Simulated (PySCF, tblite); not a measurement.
Isomers of C7H8O2Si, one GFN2-xTB conformer each. Single-point energies are computed at PBE0/pcSseg-1 (PySCF, gas phase, no added dispersion term), electronic only.

```json
{"SMILES": "O=COC1=C[C@@]2([SiH3])C=C[C@@H]12", "GFN2-xTB relative energy (kJ/mol)": "26.9"}
{"SMILES": "C=C=C(C#C[SiH2]C)C(=O)O", "GFN2-xTB relative energy (kJ/mol)": "83.7"}
{"SMILES": "C=CC(=O)C1=CC(=O)[SiH2]C1", "GFN2-xTB relative energy (kJ/mol)": "0.0"}
{"SMILES": "CCO[SiH2]C#CC#CC=O", "GFN2-xTB relative energy (kJ/mol)": "18.1"}
```

Conformers: `[O:1]=[CH:2][O:3][C:4]1=[CH:5][C@@:6]2([SiH3:7])[CH:8]=[CH:9][C@@H:10]12` with O1–C2–O3–C4 1°, C2–O3–C4–C5 1°; `[CH2:1]=[C:2]=[C:3]([C:4]#[C:5][SiH2:6][CH3:7])[C:8](=[O:9])[OH:10]` with C2–C3–C8–O9 1°, C3–C8–O10–H 180°; `[CH2:1]=[CH:2][C:3](=[O:4])[C:5]1=[CH:6][C:7](=[O:8])[SiH2:9][CH2:10]1` with C1–C2–C3–O4 -6°, C2–C3–C5–C6 -39°; `[CH3:1][CH2:2][O:3][SiH2:4][C:5]#[C:6][C:7]#[C:8][CH:9]=[O:10]` with C1–C2–O3–Si4 -179°, C2–O3–Si4–C5 -57°.

**Question.** What does PBE0/pcSseg-1 give for the same structures?

**Answer.** 
```tsv
SMILES	PBE0/pcSseg-1 E (Eh)	PBE0/pcSseg-1 (kJ/mol)	GFN2-xTB (kJ/mol)	point group
C=CC(=O)C1=CC(=O)[SiH2]C1	-710.78363	0.0	0.0	C1
C=C=C(C#C[SiH2]C)C(=O)O	-710.74474	102.1	83.7	–
CCO[SiH2]C#CC#CC=O	-710.72540	152.9	18.1	C1
O=COC1=C[C@@]2([SiH3])C=C[C@@H]12	-710.71482	180.6	26.9	C1
```

Both levels put the same isomer lowest; measured from each level's own lowest isomer, the values differ by up to 153.7 kJ/mol (O=COC1=C[C@@]2([SiH3])C=C[C@@H]12: 26.9 against 180.6). As drawn, the highest has a four-membered ring and a C(=O)–O unit, which the lowest lacks.

**Question.** Which frontier levels, dipoles and rotational constants go with these structures?

**Answer.** 
| SMILES | HOMO (eV, PBE0/pcSseg-1) | LUMO (eV) | dipole (D) | A, B, C (MHz) |
| --- | --- | --- | --- | --- |
| C=CC(=O)C1=CC(=O)[SiH2]C1 | -6.84 | -2.85 | 2.28 | 2393, 662.2, 538.8 |
| C=C=C(C#C[SiH2]C)C(=O)O | -7.22 | -1.74 | 0.93 | 1874, 524.6, 414.0 |
| CCO[SiH2]C#CC#CC=O | -8.04 | -2.79 | 2.75 | 2342, 315.4, 281.6 |
| O=COC1=C[C@@]2([SiH3])C=C[C@@H]12 | -7.00 | -0.79 | 1.77 | 2257, 740.5, 634.6 |

**Question.** What happens when harmonic zero-point energies from GFN2-xTB frequencies are added?

**Answer.** 
```json
{"SMILES": "C=CC(=O)C1=CC(=O)[SiH2]C1", "ZPE (kJ/mol)": "327.0", "electronic (kJ/mol)": "0.0", "with ZPE (kJ/mol)": "0.0"}
{"SMILES": "C=C=C(C#C[SiH2]C)C(=O)O", "ZPE (kJ/mol)": "318.0", "electronic (kJ/mol)": "102.1", "with ZPE (kJ/mol)": "93.1"}
{"SMILES": "CCO[SiH2]C#CC#CC=O", "ZPE (kJ/mol)": "321.5", "electronic (kJ/mol)": "152.9", "with ZPE (kJ/mol)": "147.4"}
{"SMILES": "O=COC1=C[C@@]2([SiH3])C=C[C@@H]12", "ZPE (kJ/mol)": "323.0", "electronic (kJ/mol)": "180.6", "with ZPE (kJ/mol)": "176.7"}
```

The zero-point energies span 9.0 kJ/mol. The order is unchanged.

Wall times with 18 atoms in the input: PBE0/pcSseg-1 NMR shielding in PySCF (4 runs), 48 to 87 s each. They ran on one thread of various Arm Neoverse and Intel Xeon processors. The times give a sense of scale. The hosts were shared, so the times are rough.
